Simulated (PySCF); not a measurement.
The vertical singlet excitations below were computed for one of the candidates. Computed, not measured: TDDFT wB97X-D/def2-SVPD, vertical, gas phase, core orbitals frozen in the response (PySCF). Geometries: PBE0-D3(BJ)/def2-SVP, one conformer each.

```csv
state,λ (nm),f
S1,154.8,0.140
S2,154.7,0.016
S3,151.3,0.013
S4,150.6,0.016
S5,148.8,0.0090
S6,147.0,0.0026
S7,146.5,0.195
S8,144.9,0.0033
S9,144.0,0.0048
S10,143.0,0.019
```

Orbital energies (eV): HOMO-3 -10.93, HOMO-2 -10.60, HOMO-1 -10.49, HOMO -10.21, LUMO 1.83, LUMO+1 1.85, LUMO+2 2.11.

Question: Which structure fits? All have the formula C3H16Si4.
A. `[SiH3]C[SiH2]C[SiH2]C[SiH3]`
B. `CCC[SiH2][SiH]([SiH3])[SiH3]`
C. `CC(C)[Si]([SiH3])([SiH3])[SiH3]`
D. `CC(C)[SiH2][SiH2][SiH2][SiH3]`
E. `CC[SiH2][Si@@H]([SiH3])[SiH2]C`

Answer: A. Its S1, at 8.01 eV, is the highest among the candidates; the nearest of the others has S1 at 6.64 eV. S1 is HOMO→LUMO (68%), HOMO-2→LUMO (10%). Löwdin shares by element: HOMO carbon 38% or more, silicon 24% or more (atoms not listed hold the other 38%); LUMO (one of a set within 0.03 eV) silicon 39% or more, carbon 8% or more, hydrogen 5% or more (atoms not listed hold the other 47%). At the same level the other candidates give, for their lowest levels:
- `CCC[SiH2][SiH]([SiH3])[SiH3]`: 187 nm (f 0.010); 185 nm (f 0.011); 180 nm (f 0.022); 180 nm (f 0.009); 175 nm (f 0.093); T1 6.03 eV; HOMO -9.42, LUMO 1.45 eV
- `CC[SiH2][Si@@H]([SiH3])[SiH2]C`: 191 nm (f 0.046); 187 nm (f 0.011); 186 nm (f 0.020); 182 nm (f 0.019); 175 nm (f 0.101); T1 5.87 eV; HOMO -9.32, LUMO 1.39 eV
- `CC(C)[SiH2][SiH2][SiH2][SiH3]`: 190 nm (f 0.029); 186 nm (f 0.068); 178 nm (f 0.055); 176 nm (f 0.039); 174 nm (f 0.111); T1 5.84 eV; HOMO -9.43, LUMO 1.45 eV
- `CC(C)[Si]([SiH3])([SiH3])[SiH3]`: 191 nm (f 0.020); 190 nm (f 0.034); 188 nm (f 0.007); 183 nm (f 0.008); 177 nm (f 0.160); T1 5.81 eV; HOMO -9.49, LUMO 1.38 eV

Conformer computed: `[SiH3:1][CH2:2][SiH2:3][CH2:4][SiH2:5][CH2:6][SiH3:7]`: Si1–C2–Si3–C4 58°, C2–Si3–C4–Si5 179°, Si3–C4–Si5–C6 -63°, C4–Si5–C6–Si7 -177°.
Triplets come from the Tamm–Dancoff approximation.

Without π bonds the low states are Rydberg-like; a valence basis with one diffuse set may place them up to an eV too high.

Time and hardware: 5 timed runs behind this (TDDFT wB97X-D/def2-SVPD; inputs of 23 atoms) needed 9.4 to 18 min of wall time each (median 16 min), on one thread of Arm Neoverse N1 or Intel Xeon 6975P-C. The hosts were shared with other jobs, which can slow a run.
